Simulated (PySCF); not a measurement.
## Electron correlation in B⁺ (boron, charge +1)

[He] 2p2, high-spin 3P determinant (an excited configuration). Computed with PySCF 2.14 in x2c-QZVPPall with one added diffuse shell each of s, p, d, f type (8s5p4d3f1g, 73 functions), with scalar relativity by spin-free X2C-1e. Frozen: 1s2; 2 electrons correlated.

With two correlated electrons CCSD is exact within the correlated space (frozen core and kept virtual orbitals).

| level | correlation energy (mhartree) |
| --- | --- |
| CCSD | -9.45 |

Diagnostics: T1 = 0.00095, D1 = 0.0013, largest double amplitude 0.024.

Cost of the coupled-cluster step: about 5 core-seconds, for 2 correlated electrons.
